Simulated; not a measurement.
Results of a calculation; reference values are marked as such.
Sb4+, configuration [Kr] 4d10 5s1. Level of theory: scalar-relativistic Kohn-Sham, OLYP, spin-polarised, spherical densities, point nucleus; open shells are filled with parallel spins first (spin-orbit coupling, left out, can overturn this in heavy ions) (a radial shooting solver on a logarithmic mesh with Libxc functionals).

X-ray form factor f0, the Fourier transform of the density (f0(0) = 47):

sin(theta)/lambda (1/angstrom),f0 (electrons)
0.05,46.551
0.1,45.270
0.15,43.333
0.2,40.966
0.25,38.385
0.3,35.766
0.4,30.869
0.5,26.791
0.6,23.621
0.8,19.411
1,16.689
1.25,13.875
1.5,11.329
2,7.633

Timing: the run behind this needed 0.22 s on one thread (processor not recorded).
